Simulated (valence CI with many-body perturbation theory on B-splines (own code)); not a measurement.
**Th17+: magnetic and hyperfine properties of the levels**

Calculated by valence CI with perturbative core correlation (CI+MBPT): five valence electrons over a frozen Dirac-Fock core [Xe] 4f14, a basis of 7 s, 7 p, 8 d, 6 f, 4 g, 1 h functions for each j, with the one-electron correlation potential Σ1 (screened to all orders), the two-electron term Σ2, the three-electron term Σ3, Breit, model QED; selected single and double excitations, second order for the rest, scaled by the run's own slope (own B-spline code, finite nucleus).

No measured levels were compared; by estimate terms of the open shell hold to 2 to 4 % of their energy, and close levels can change places. Among the levels kept, up to 780 cm⁻¹ of a level comes from second order outside the variational space, and about a tenth of that is noise between levels of different J, which matters for small intervals. Excitations out of the core, of the other parity, are not computed and may begin above about 70.2 eV (a cautious bound); beyond it only levels of the ground parity were kept, without lifetimes.

A/g_I is the dipole constant over the nuclear g factor μ/I (μ in nuclear magnetons, uniformly magnetised nucleus), B/Q the quadrupole constant per barn. Both hold the static response of the core; the bare values leave it out. Large factors of s and p1/2 electrons are usually good to 5 to 10 %; those of open d and f shells near neutrality can be off by tens of per cent, and small factors of p3/2, d and f electrons come from cancelling terms and can be off by a factor of two or in sign, in half-filled shells by more. B is blank for J = 1/2, where it vanishes, and for nearly pure S terms. Energies count from the lowest level.

Levels are named by their leading jj configuration (3d3/2^4 stands for four electrons in 3d with j = 3/2), which in mixed levels can hold well under half, so a name can repeat and another be missing. Letters in brackets count levels of one name in rising energy.

```
                       Level  E (cm⁻¹)      g  A/g_I (MHz)  A/g_I bare  B/Q (MHz/b)  B/Q bare
       (5d3/2^4 5d5/2) J=5/2         0  1.415          717        2810         5780      5000
 (5d3/2^3 5d5/2^2) J=5/2 [a]     45947  1.323          559        1940         3120      2710
 (5d3/2^3 5d5/2^2) J=7/2 [a]     65842  1.163         3140        3900         8500      7640
 (5d3/2^3 5d5/2^2) J=3/2 [a]     67850  1.207         3700        4920         6550      5880
    (5d3/2^3 5d5/2^2) J=11/2     70380  1.126         4340        5090         -845      -975
     (5d3/2^3 5d5/2^2) J=9/2     76045  1.149         3730        4520         7800      6960
 (5d3/2^3 5d5/2^2) J=5/2 [b]     79591  1.140         3930        4700          363       398
     (5d3/2^3 5d5/2^2) J=1/2     83068  1.800        -5830       -2390                       
 (5d3/2^3 5d5/2^2) J=7/2 [b]     88494  1.090         4950        5570        -8630     -7760
 (5d3/2^3 5d5/2^2) J=3/2 [b]    109750  0.784         9570        8950        -7670     -6900
 (5d3/2^2 5d5/2^3) J=5/2 [a]    112140  1.263          841        1840          419       356
 (5d3/2^2 5d5/2^3) J=7/2 [a]    123440  1.220         2370        3390         -790      -716
    (5d3/2^2 5d5/2^3) J=11/2    126680  1.084         4550        5040          197       181
 (5d3/2^2 5d5/2^3) J=9/2 [a]    129190  1.149         3580        4320        -1260     -1140
 (5d3/2^2 5d5/2^3) J=1/2 [a]    132400  0.568        14400       13300                       
    (5d3/2^2 5d5/2^3) J=13/2    136510  1.076         4900        5400        -15.3     -5.77
 (5d3/2^2 5d5/2^3) J=3/2 [a]    136720  1.193         3240        4240          188       133
 (5d3/2^2 5d5/2^3) J=5/2 [b]    138620  1.016         5740        5980        -1420     -1220
 (5d3/2^2 5d5/2^3) J=9/2 [b]    149120  1.111         4250        4870          463       429
 (5d3/2^2 5d5/2^3) J=7/2 [b]    151510  0.992         6400        6610         -353      -281
 (5d3/2^2 5d5/2^3) J=5/2 [c]    153320  1.047         5250        5610         1280      1100
 (5d3/2^2 5d5/2^3) J=3/2 [b]    156620  0.845         8620        8230          759       720
 (5d3/2^2 5d5/2^3) J=1/2 [b]    163440  1.812        -6400       -2960                       
 (5d3/2^2 5d5/2^3) J=7/2 [c]    164720  1.049         5530        5970          513       442
 (5d3/2^2 5d5/2^3) J=9/2 [c]    177220  1.106         4340        4940         3920      3630
   (5d3/2 5d5/2^4) J=5/2 [a]    188970  1.266         1330        2460        -3460     -3060
 (5d3/2^2 5d5/2^3) J=3/2 [c]    199470  1.181         3100        3980        -3080     -2790
   (5d3/2 5d5/2^4) J=7/2 [a]    203340  1.194         2820        3730       -10100     -9070
 (5d3/2^2 5d5/2^3) J=5/2 [d]    203750  1.135         3220        3800         3160      2950
      (5d3/2 5d5/2^4) J=11/2    208390  1.073         4800        5250          656       820
   (5d3/2 5d5/2^4) J=3/2 [a]    208480  0.971         5740        5650        -6980     -6270
       (5d3/2 5d5/2^4) J=9/2    218600  1.115         4050        4640       -10900     -9810
   (5d3/2 5d5/2^4) J=5/2 [b]    225360  1.115         4080        4680          998       894
   (5d3/2 5d5/2^4) J=7/2 [b]    229490  0.998         5880        6010        10800      9770
       (5d3/2 5d5/2^4) J=1/2    242550  1.151         -916       -1150                       
   (5d3/2 5d5/2^4) J=3/2 [b]    266890  0.875         8930        8800        10300      9280
             (5d5/2^5) J=5/2    284640  1.155         3020        3690       -10300     -9210
          (5d3/2^4 6s) J=1/2    694390  2.349       285000      268000                       
(5d3/2^3 5d5/2 6s) J=3/2 [a]    742820  1.758        86900       82700         2730      2400
    (5d3/2^3 5d5/2 6s) J=1/2    754270  1.167       -86100      -79600
```

Task: Take the isotope of mass number 229, with I = 5/2, μ = 0.46 μN and Q = 3.11 b. What is the hyperfine structure of (5d3/2^3 5d5/2^2) J=11/2?

Result: From the table A = 798 MHz, B = -2630 MHz. Shifts from the centre of gravity in MHz: F = 3: -14100, F = 4: -10100, F = 5: -5390, F = 6: -256, F = 7: 5080, F = 8: 10300.

Cost: the calculation behind this needed 24 min of wall time on one thread of Intel Xeon at 2.3 GHz. The host was shared, so the time is rough.
